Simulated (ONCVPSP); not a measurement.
Eu (Z = 63): ONCV pseudisation with PBE, fully relativistic reference atom.

ONCVPSP 4.0.1 input, shortened (lines: element, Z, core and valence counts, functional; n l f; lmax; l rc ep ncon nbas qcut; lloc lpopt rc5 dvloc0; l nproj debl; icmod fcfact rcfact), PBE, fully relativistic:

```
  Eu 63.00    9    5        4      upf
    1    0    2.00
    2    0    2.00
    2    1    6.00
    3    0    2.00
    3    1    6.00
    3    2   10.00
    4    0    2.00
    4    1    6.00
    4    2   10.00
    4    3    6.00
    5    0    2.00
    5    1    6.00
    5    2    1.00
    6    0    2.00
    3
    0    2.25    0.00    3    6    6.60
    1    2.10    0.00    4    7    6.50
    2    0.60    0.00    4    7   17.90
    3    1.10    0.00    4    9   13.20
    4    5    0.40    0.00
    0    2    4.00
    1    2    1.50
    2    3    1.60
    3    2    2.50
    3    3.00    1.45
```

Open shells are filled in proportion to 2j + 1.

All-electron outer shells of the reference configuration (PBE, scalar-relativistic, ld1.x):

```
shell  level (eV)  outermost node (bohr)  outermost maximum (bohr)
   4d     -141.58                   0.27                      0.57
   5s      -48.22                   0.67                      1.21
   5p      -26.63                   0.72                      1.38
   4f       -8.36                      –                      0.59
   6s       -4.06                   1.63                      3.43
   5d       -2.64                   0.81                      1.98
```

**Question.** Is a potential produced?

**Answer.** No. ONCVPSP 4.0.1 stopped with "oncvpsp_r: lschvkbb convergence ERROR, n= 3 l= 2": the bound-state solver with the separable projectors failed. The 5d radius of 0.60 bohr lies inside the outermost node of the all-electron wave at 0.81 bohr.

Run time: the ONCVPSP run behind this lasted 7 s of wall time on one thread (processor not recorded).
